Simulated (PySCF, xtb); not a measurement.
C2H10O2Si2, SMILES C[Si@]([SiH3])(OC)O.

GFN2-xTB run with xtb 6.7.1 at its own geometry gives an orbital gap of 4.51 eV and a dipole moment of 2.11 D.

The structure is a stationary point at TPSSh-D3(BJ)/def2-SVP. The structure was generated by enumeration; whether it is a known compound was not checked. Other conformers were not sampled.

Q: What does PBE0/def2-TZVP run with PySCF give? (An estimate is asked for; the answer gives what the named calculation found.)

A: gap 7.69 eV (levels -7.42 and 0.27 eV), dipole 2.26 D.
